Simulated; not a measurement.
Program: an electronic-structure code.

input.yaml

```yaml
crystal:
  lattice:
    - [6.32, 0.0, 0.0]
    - [0.0, 6.32, 0.0]
    - [0.0, 0.0, 6.32]
  atoms:
    - { symbol: Ti, position: [0.00726734, -0.00673449, 0.00789129] }
    - { symbol: W, position: [0.49764768, 6.107e-05, 0.00118601] }
    - { symbol: W, position: [0.00052319, 0.50288113, 0.0011783] }
    - { symbol: W, position: [0.00057565, 4.758e-05, 0.49830352] }
    - { symbol: W, position: [0.2511928, 0.254249, 0.25197495] }
    - { symbol: W, position: [0.49475544, 0.50587288, 0.00442213] }
    - { symbol: W, position: [0.49475081, -0.00318104, 0.49539602] }
    - { symbol: W, position: [0.7500538, 0.25043757, 0.24953673] }
    - { symbol: W, position: [0.00378865, 0.50581799, 0.49536924] }
    - { symbol: W, position: [0.24893248, 0.25043631, 0.75074804] }
    - { symbol: W, position: [0.49854119, 0.50206391, 0.49918916] }
    - { symbol: W, position: [0.74638989, 0.74923772, 0.25195854] }
    - { symbol: W, position: [0.747496, 0.25304522, 0.74816508] }
    - { symbol: W, position: [0.25125425, 0.74925497, 0.74706529] }
    - { symbol: W, position: [0.75003054, 0.75161229, 0.7507363] }
basis:
  ecutwfc: 420.0
kpoints:
  mp_grid: { grid: [3, 3, 3] }
hamiltonian:
  xc: pbe
  pseudopotentials: { kind: paw, paw: { folder: soft_1 } }
scf:
  occupations: { method: gaussian, width: 0.05 }
  lower_state_search: "off"
  max_iter: 82
neb:
  images: 5
  f_tol: 0.03
  initial_path: linear
  max_iterations: 8
  optimiser: lbfgs
  spring: 10.0
  final_atoms:
    - { symbol: Ti, position: [0.00726734, -0.00673449, 0.00789129] }
    - { symbol: W, position: [0.49764768, 6.107e-05, 0.00118601] }
    - { symbol: W, position: [0.00052319, 0.50288113, 0.0011783] }
    - { symbol: W, position: [0.00057565, 4.758e-05, 0.49830352] }
    - { symbol: W, position: [0.2511928, 0.254249, 0.25197495] }
    - { symbol: W, position: [0.49475544, 0.50587288, 0.00442213] }
    - { symbol: W, position: [0.49475081, -0.00318104, 0.49539602] }
    - { symbol: W, position: [0.7500538, 0.25043757, 0.24953673] }
    - { symbol: W, position: [0.00378865, 0.50581799, 0.49536924] }
    - { symbol: W, position: [0.24893248, 0.25043631, 0.75074804] }
    - { symbol: W, position: [0.49854119, 0.50206391, 0.49918916] }
    - { symbol: W, position: [0.74638989, 0.74923772, 0.25195854] }
    - { symbol: W, position: [0.747496, 0.25304522, 0.74816508] }
    - { symbol: W, position: [0.25125425, 0.74925497, 0.74706529] }
    - { symbol: W, position: [0.75003054, 0.75161229, 0.7507363] }
  order_check: true
```

Launched with:

```bash
$ dft run input.yaml --threads 4 --pin off --max-ram 10240MiB --backend cpu --events-out ev --progress --plain --runs-dir out
```

**Question.** What happens when this is run?

**Answer.** The program refused the input.

```
Error: invalid value for `neb.final_atoms`: is identical to crystal.atoms — the two endpoints must differ for a path to exist
```

The PBE path search behind this (15 atoms in its input) lasted 0.03 s of wall time on 4 threads of Arm Neoverse V1. The host was shared with other jobs. The program was a development build.
